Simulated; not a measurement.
Reaction (cleavage of the Si–Ge bond): `O[SiH2][GeH2][F]` + `C[SeH]` → `C[Se][SiH2]O` + `[F][GeH3]`

Calculated with an electronic-structure code (gas phase, PBE0-D4/def2-TZVP geometries, no zero-point term in ΔE). CBS: MP2 limit from def2 TZ/QZ plus the TZ coupled-cluster correction, frozen cores. DFT in def2-TZVPP. For Ge, Se outer-core shells are correlated without core-valence functions, which leaves a few kJ/mol of doubt a bond. Scalar relativity is left out up to krypton. Each species was taken in one conformer, which may not be the lowest.

`O[SiH2][GeH2][F]`:

```xyz
9

O     0.219   -0.014    1.946
Si   -0.099    0.974    0.671
Ge   -0.042   -0.512   -1.211
F     0.316   -1.999   -0.320
H     0.356   -0.940    1.723
H     0.929    2.040    0.554
H    -1.430    1.619    0.815
H    -1.358   -0.801   -1.955
H     1.108   -0.367   -2.223
```

`C[SeH]`:

Cartesian coordinates in Å:
```
C 0.544 0.034 -0.034
Se -1.143 -0.653 0.658
H 0.633 -0.171 -1.098
H 1.327 -0.500 0.502
H 0.633 1.099 0.165
H -1.994 0.190 -0.192
```

`C[Se][SiH2]O`:

Cartesian coordinates in Å:
```
C 0.577 0.816 -1.489
Se -1.056 -0.241 -1.254
Si -0.845 -0.549 0.966
O 0.530 -1.394 1.300
H 1.440 0.234 -1.177
H 0.510 1.743 -0.922
H 0.650 1.042 -2.551
H -2.065 -1.289 1.375
H -0.767 0.756 1.681
H 1.026 -1.119 2.072
```

`[F][GeH3]`:

```xyz
5

F    -1.558   -0.466   -0.284
Ge    0.086    0.026    0.016
H     0.101    1.556   -0.085
H     0.433   -0.473    1.423
H     0.939   -0.642   -1.070
```

```tsv
level	ΔE (kcal/mol)
r2SCAN-D4	-13.1
PBE0-D4	-12.8
PBE	-11.1
r2SCAN	-13.0
PBE0	-12.4
MP2/def2-TZVPP	-16.0
MP2/CBS(def2)	-16.3
CCSD/CBS(def2)	-14.1
```

Question: What does CCSD(T)/CBS give? (Estimate.)

Answer: The calculation gave: -14.2 kcal/mol. The listed levels differ from it by 1.1, 1.4, 3.1, 1.2, 1.8, -1.8, -2.1, 0.1 kcal/mol.

Largest T1 diagnostic among the species: 0.012.

From PBE to PBE0 (25 % exact exchange), in def2-TZVPP and without D4, ΔE moves by −1.3 kcal/mol. The D4 term adds −0.8 kcal/mol with B3LYP and −0.4 kcal/mol with PBE0; it sums over pairs of atoms, weighted by their polarisabilities, and B3LYP, whose exchange is more repulsive, gets the larger term.

B3LYP here is the variant with VWN-RPA as its local correlation; programs differ in this.

CCSD(T)/CBS has its own doubt, a few kJ/mol and more with outer-core shells, so smaller differences from it don't rank the levels.

Wall times of runs on species here (5 to 10 atoms): PBE0-D4/def2-TZVPP single point (4 runs), 1.5 to 2.6 s each on 2 to 4 threads; r2SCAN-D4/def2-TZVPP single point (4 runs), 3.4 to 4.1 s each on 2 to 4 threads; PBE0-D4/def2-TZVP relaxation (4 runs), 8.5 to 55 s each on 2 to 4 threads; PBE0-D4/def2-TZVP vibrational analysis (2 runs), 36 to 43 s each on 2 threads; CCSD(T)/def2-TZVPP single point (4 runs), 15 s to 2 min each on 2 to 4 threads. They ran on Arm Neoverse V1 or Arm Neoverse V2 (where recorded). Some hosts were shared, and the program was a development build.
